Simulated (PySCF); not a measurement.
NICS in rings of unrelated molecules.

Probes without a nucleus sit at each ring's centroid and 1 Å off its mean plane on both sides; NICS is minus the shielding there, NICSzz its component along the normal. Level: GIAO PBE0/pcSseg-1 (PySCF, non-relativistic, gas phase) on the GFN2-xTB geometries, one conformer each. Atom numbers follow the mapped SMILES.

Problem. Order these rings by mean NICS(1)zz, lowest (most negative) first (ppm).
A. ring C4–N5–N6–C7–C8 in `[cH:1]1[cH:2][cH:3][c:4]2[nH:5][n:6][cH:7][c:8]2[cH:9]1`
B. ring C2–C4–O5–C6 in `[CH3:1][C@@:2]1([F:3])[CH2:4][O:5][C@@H:6]1[C:7]([F:8])=[C:9]([F:10])[F:11]`
C. ring C7–C8–C9 in `[CH:1]#[C:2]/[C:3]([C:4]#[N:5])=[N:6]\[CH:7]1[CH2:8][CH2:9]1`
D. ring C3–C4–N5–N6–C7–C8 in `[CH:1]#[C:2][c:3]1[cH:4][n:5][n:6][cH:7][c:8]1[CH3:9]`
E. ring Si7–C8–C9 in `[CH3:1][CH2:2][CH2:3][C:4]#[C:5][CH2:6][Si@@H:7]1[CH2:8][C@@H:9]1[F:10]`
F. ring C4–C5–C6–C7–C8–C9 in `[N:1]#[C:2][O:3][c:4]1[cH:5][cH:6][cH:7][cH:8][cH:9]1`
G. ring C3–C4–C5–C6–C9 in `[CH2:1]=[N:2][C@@H:3]1[CH:4]=[CH:5][C:6]([C:7]#[N:8])=[CH:9]1`

Solution. A (-32.8), F (-28.6), D (-26.4), C (-21.2), E (-12.9), G (-7.1), B (0.8).

```tsv
SMILES	ring	NICS(0)	NICS(1)	NICS(1)zz	HOMA	rms pucker (Å)	ring atoms with four or more neighbours
c1ccc2[nH]ncc2c1	5-membered ring with 2 N; formal bonds all aromatic	-13.7	-12.7	-32.8	0.85	0.00	0
N#COc1ccccc1	6-membered carbocycle; formal bonds all aromatic	-10.2	-11.6	-28.6	1.00	0.00	0
C#Cc1cnncc1C	6-membered ring with 2 N; formal bonds all aromatic	-5.6	-11.1	-26.4	0.97	0.00	0
C#C/C(C#N)=N\C1CC1	3-membered carbocycle; formal bonds all single	-41.1	-6.9	-21.2	–	0.00	3
CCCC#CC[Si@@H]1C[C@@H]1F	3-membered ring with Si; formal bonds all single	-21.1	-7.4	-12.9	–	0.00	3
C=N[C@@H]1C=CC(C#N)=C1	5-membered carbocycle; formal bonds 2 double, 3 single	-2.7	-4.7	-7.1	–	0.01	1
C[C@@]1(F)CO[C@@H]1C(F)=C(F)F	4-membered ring with O; formal bonds all single	-1.2	0.3	0.8	–	0.03	3
```

NICS(0) gives another order. The isotropic NICS(1) gives another order. HOMA uses Krygowski's 1993 parameters; it is left out where a ring has a four-coordinate atom, a triple bond, no multiple bond or a kind of bond without parameters. NICS(1) and NICS(1)zz are means over the two faces.

Cost: 7 timed runs behind this (PBE0/pcSseg-1 NMR shielding; inputs of 14 to 23 atoms) needed 18 to 76 s of wall time each (median 40 s), on one thread of Arm Neoverse N1 or Arm Neoverse V1 (where recorded). Some hosts were shared with other jobs, which can slow a run.
